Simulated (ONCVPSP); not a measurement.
**Logarithmic derivatives: Po, ONCV**

```
Element                 : Po (Z = 84)
Generator               : ONCVPSP 4.0.1
Type                    : optimised norm-conserving Vanderbilt (ONCV)
Functional              : revPBE
Relativity              : scalar-relativistic
Frozen core             : [Kr] 4d10 4f14
Valence charge          : 24
Reference configuration : 5s2 5p6 5d10 6s1.75 6p4.25
Partial waves           : 5s+6s: rc 1.35 bohr, ncon 4, nbas 8, qcut 7.6 1/bohr, 2 projectors; 5p+6p: rc 1.30 bohr, ncon 5, nbas 8, qcut 12.5 1/bohr, 2 projectors; 5d: rc 1.70 bohr, ncon 3, nbas 8, qcut 10.4 1/bohr, 2 projectors, debl 1.7 Ha
Local potential         : polynomial inside 1.10 bohr (lpopt 3, dvloc0 1 Ha)
Core correction         : Teter function fitted to the true core (icmod 2), fcfact 0.35
```

The phase is arctan(r·R′/R) of the radial function R(r), unwrapped; energies in Ha, scanned from -8 to 5 Ha. A pole is an energy at which the radial function vanishes at the test radius. The pseudo phase is shifted by a multiple of π to meet the all-electron one at the reference energy, and phase errors are pseudo minus all-electron; the curves can meet again beyond the range given. Levels narrower than the energy grid can be missing from the lists of poles.

| channel | radius (bohr) | reference energy (Ha) | poles, all-electron | poles, pseudo | unbroken range about the reference energy with phases within 0.05 rad | phase error 1 Ha above the reference energy (rad) |
| --- | --- | --- | --- | --- | --- | --- |
| s | 1.37 | -0.63 | -5.81 | -5.81 | the whole range | -0.001 |
| p | 1.32 | -0.21 | -2.63 | -2.63 | the whole range | +0.000 |
| d | 1.72 | -1.23 | -0.62 | -0.62 | the whole range | +0.000 |

Phases in the p channel:

```csv
E (Ha),all-electron,pseudo
-7.96,1.199,1.199
-7.60,1.167,1.167
-7.24,1.126,1.126
-6.88,1.072,1.072
-6.52,0.995,0.995
-6.16,0.878,0.878
-5.80,0.687,0.686
-5.44,0.349,0.349
-5.08,-0.189,-0.189
-4.72,-0.731,-0.731
-4.36,-1.075,-1.075
-4.00,-1.270,-1.270
-3.64,-1.391,-1.391
-3.28,-1.473,-1.473
-2.92,-1.532,-1.532
-2.56,-1.579,-1.579
-2.20,-1.618,-1.618
-1.84,-1.652,-1.652
-1.48,-1.683,-1.683
-1.12,-1.712,-1.712
-0.76,-1.741,-1.741
-0.40,-1.771,-1.771
-0.04,-1.802,-1.802
0.32,-1.837,-1.837
0.68,-1.875,-1.875
1.04,-1.921,-1.921
1.40,-1.975,-1.975
1.76,-2.043,-2.043
2.12,-2.131,-2.131
2.48,-2.248,-2.248
2.84,-2.409,-2.410
3.20,-2.635,-2.637
3.56,-2.934,-2.938
3.92,-3.281,-3.285
4.28,-3.603,-3.609
4.64,-3.855,-3.860
5.00,-4.037,-4.041
```

Run time: the ONCVPSP run behind this needed 4.7 s of wall time on one thread (processor not recorded).
